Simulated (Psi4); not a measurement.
CH₃O₃Re, triplet, geometry from GFN2-xTB (such geometries of metal compounds can be far from the true shape) (methyltrioxorhenium, Re(VII) d⁰, has a closed-shell singlet ground state, so the triplet is an excited state) (core potentials on Re).

Input for Psi4:
```
memory 2 GB

molecule mol {
0 3
  Re    0.031956   -0.120539   -0.123446
  O     1.457674    0.660957   -0.568145
  O     0.679117   -0.770316    1.405567
  O    -1.411204   -0.684827   -0.695236
  C    -0.863617    1.616681    0.848364
  H    -0.079129    2.166119    1.366145
  H    -1.607943    1.275075    1.566748
  H    -1.332599    2.252599    0.097853
}

set basis def2-svp
set reference uks

energy('pbe')
print_variables()
```

What does this run give for the <S^2>, number of basis functions?


| Property | Value |
|---|---|
| <S^2> | 2.011 |
| number of basis functions | 103 |

These values belong to the state on which the SCF converged, which isn't shown to be the lowest.
